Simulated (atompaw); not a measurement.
einsteinium: PAW (atompaw) pseudisation with PBE, scalar-relativistic reference atom.

atompaw 4.2.0.5 input, output lines left out:

```
Es 99
GGA-PBE scalarrelativistic loggrid 2001 logderivrange -8 5 326
7 7 6 5 0 0
7 0 0
7 1 0
6 2 0
5 3 10
0 0 0
c
c
c
c
c
v
v
c
c
c
c
v
v
c
c
c
v
c
v
3
2.55 2.10 2.00 2.35
n
n
y
-0.2
n
y
-0.25
n
custom rrkj gramschmidtortho sinc
bessel
1.60
2.55
2.55
2.55
2.55
2.30
2.55
2.55
```

**Question.** Estimate the cutoffs (Ry, on a coarse ladder) from which the occupation-weighted sum of valence levels, in a spherical-Bessel basis at the reference potential, stays within 10 and 1 mRy of its value at 400 Ry.

**Answer.** 21 Ry and 35 Ry.

**Question.** Does the potential have ghost states?

**Answer.** No extra level below or beside the all-electron valence levels (s, p, d, f tested).

**Question.** Is the overlap operator S = 1 + Σ q|β⟩⟨β| positive definite (Bessel basis up to 400 Ry)?

**Answer.** Yes: its lowest eigenvalue is 0.13 (p channel).

The atompaw run behind this took 8.1 s of wall time on one thread (processor not recorded).
